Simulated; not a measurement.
The same atomization along the group C, Si, Ge.

Isolated molecules relaxed with PBE0-D4/def2-TZVP; ΔE leaves out vibrations. CCSD(T)/CBS is the MP2 limit (def2-TZVPP, def2-QZVPP) plus CCSD(T) − MP2 in def2-TZVPP, frozen cores. This one scheme is used for every species, atoms too. DFT in def2-TZVPP. Open shells (•) are unrestricted, without spin–orbit coupling. Spin–orbit coupling would lower the free atoms: a little for B, C, Si; clearly for Br, Ge. For Br, Ge outer-core shells are correlated without core-valence functions, so the limit isn't a true one: a few kJ/mol of doubt a bond, and 10 to 20 or more in all where bonds break to atoms. Scalar relativity is left out up to krypton. Close contacts that the SMILES don't draw, and that count in the energies: Br···B 2.32 Å in `BCBr`.

| reaction | CCSD(T)/CBS(def2) (kcal/mol) |
| --- | --- |
| `BCBr` → B• + Br• + C• + 4 H• | ? |
| `B[SiH2]Br` → B• + Br• + Si• + 4 H• | 491.0 |
| `[BH2][GeH2][Br]` → B• + Br• + Ge• + 4 H• | 464.7 |

(1) Fill in the missing values. (Best estimate.)

Largest T1 diagnostic: 0.014, for B•.

Results:

(1) Computed: `BCBr` → B• + Br• + C• + 4 H•: +558.7 kcal/mol.

For atomizations the MP2-based limit and the directly extrapolated one differ by several kJ/mol either way, and by 10 to 25 for some Ge, Se and Sn compounds, so smaller differences from it don't rank the levels.

Wall-clock times of runs on species here (7 atoms): PBE0-D4/def2-TZVPP single point (3 runs), 1 to 3.7 s each; MP2/def2-QZVPP single point (3 runs), 6.5 to 25 s each; CCSD(T)/def2-TZVPP single point (3 runs), 14 s to 1.7 min each; PBE0-D4/def2-TZVP vibrational analysis (3 runs), 34 s to 2.1 min each. They ran on 2 threads of various AMD EPYC and Arm Neoverse processors. The hosts were shared, and the program was a development build.
